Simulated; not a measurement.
Consider the isomerisation: `CB(O)[SiH2]O` → `OCBO[SiH3]`.

Computed with an electronic-structure code on PBE0-D4/def2-TZVP structures; ΔE is electronic, products minus reactants. CCSD(T)/CBS is the MP2 limit (def2-TZVPP, def2-QZVPP) plus CCSD(T) − MP2 in def2-TZVPP, frozen cores. DFT in def2-TZVPP. B3LYP here is the variant with VWN-RPA as its local correlation; programs differ in this. One conformer a species, not always the lowest.

`CB(O)[SiH2]O`:

Z-matrix (Å, degrees):
```
C
B 1 1.562
H 1 1.096 2 110.6
H 1 1.096 2 110.4 3 116.4
H 1 1.092 2 112.8 3 -122.0
O 2 1.356 1 119.3 3 122.7
Si 2 2.035 1 126.9 3 -57.4
H 6 0.966 2 112.2 1 179.9
O 7 1.670 2 100.2 1 -179.9
H 7 1.495 2 115.0 1 61.8
H 7 1.495 2 115.0 1 -61.5
H 9 0.957 7 119.4 2 -180.0
```

`OCBO[SiH3]`:

```xyz
12

O     1.528    1.977    1.288
C     1.438    0.791    0.520
B    -0.056    0.396    0.250
O    -0.293   -0.727   -0.468
Si   -1.694   -1.461   -0.951
H     2.454    2.182    1.430
H     1.944    0.894   -0.454
H     1.932   -0.060    1.018
H    -0.975    1.057    0.658
H    -2.870   -0.676   -0.495
H    -1.680   -1.551   -2.431
H    -1.728   -2.823   -0.366
```

| level | ΔE (kJ/mol) |
| --- | --- |
| B3LYP-D4 | 89.9 |
| ωB97X-V | 89.6 |
| PBE | 105.1 |
| B3LYP | 86.7 |
| SCS-MP2/def2-TZVPP | 84.8 |
| HF/def2-QZVPP | 58.5 |
| MP2/CBS(def2) | 97.0 |
| CCSD/CBS(def2) | 89.9 |

(1) What does CCSD(T)/CBS give? (An estimate is asked.)

Largest T1 diagnostic among the species: 0.013.

Answers

(1) Computed: +94.0 kJ/mol. The listed levels differ from it by -4.1, -4.4, 11.1, -7.3, -9.2, -35.5, 3.0, -4.1 kJ/mol.

In def2-TZVPP, CCSD(T) changes the Hartree–Fock value by +31.6 kJ/mol (the triples alone add +4.1 kJ/mol) and MP2 changes it by +34.6 kJ/mol. From PBE to PBE0 (25 % exact exchange), in def2-TZVPP and without D4, ΔE moves by −5.4 kJ/mol. The D4 term adds +3.2 kJ/mol with B3LYP and +1.7 kJ/mol with PBE0; it sums over pairs of atoms, weighted by their polarisabilities, and B3LYP, whose exchange is more repulsive, gets the larger term.

CCSD(T)/CBS has its own doubt, a few kJ/mol and more with outer-core shells, so smaller differences from it don't rank the levels.

Wall times of runs on species here (12 atoms): PBE0-D4/def2-TZVPP single point (2 runs), 2.8 to 3 s each; B3LYP-D4/def2-TZVPP single point (2 runs), 4.4 to 4.7 s each; wB97X-V/def2-TZVPP single point (2 runs), 8 to 8.5 s each; PBE0-D4/def2-TZVP relaxation (2 runs), 25 to 32 s each; PBE0-D4/def2-TZVP vibrational analysis, 2.8 min; CCSD(T)/def2-TZVPP single point (2 runs), 3.1 to 3.4 min each. They ran on 4 threads of Arm Neoverse V1. The hosts were shared with other jobs. The program was a development build.
